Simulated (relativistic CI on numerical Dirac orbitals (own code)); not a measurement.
## One change at a time: Bh XCIV

Base calculation: Dirac-Coulomb-Breit CI, KLI orbitals optimised for each configuration, QED by a radiative potential, unscaled Slater integrals.

Configuration list (outside the closed core [Ne]): 3s2 3p2, 3s2 3p 3d, 3s 3p3, 3s2 3d2, 3p4, 3s 3p2 3d, 3p2 3d2, 3s 3p 3d2, 3p3 3d, 3s2 3d 4s, 3s2 3p 4s, 3s2 3d 4p, 3s2 3p 4p, 3s 3p 3d 4s, 3p3 4s, 3s2 3p 4d. Levels of other configurations are missing.

The lowest level and the first level of each name with at least 55 % of one term (blank where a level has no safe partner in the second run):

```tsv
Level	Base (eV)	Shift (eV)
3s2 3p2 3P_0	0.00	0.00
3s2 3p2 3P_1	2302.71	+0.07
3s2 3p2 1D_2	2315.43	+0.68
3s2 3p 3d 3F°_2	2652.49	-2.23
3s2 3p2 3P_2	4634.15	+4.68
3s2 3p2 1S_0	4666.89	+6.64
3s 3p3 3D°_3	4932.69	+6.67
3s 3p3 3P°_0	4942.86	+25.94
3s2 3p 3d 3P°_0	5041.85	-22.67
3s 3p2 3d 5D_0	5240.73	-0.17
3s2 3p 3d 3F°_4	5422.66	+1.93
3s2 3p 3d 3D°_3	5470.11	-0.14
3s2 3p 3d 1P°_1	5489.26	
3s 3p2 3d 3G_5	5718.88	-3.02
```

At this charge energies of transitions that change n are usually good to better than 1 %, and those within a shell (Δn = 0) to a few per cent.

**Question.** One thing was changed in a second run, which moved the levels as shown. Which?
A. configuration mixing switched off
B. valence Slater integrals scaled by 0.9
C. Breit term removed
D. QED terms removed

**Answer.** A. Configuration mixing switched off. Without mixing, levels that were pushed by configurations of the same parity and J return to their single-configuration places.

LS names give the leading component of a level, which can be under half, so a name can repeat, a term be missing and a line seem to break the LS rules.

Of two timed runs behind this, the shorter took 1.2 s of wall time and the longer 1.4 s, on one thread (processor not recorded).
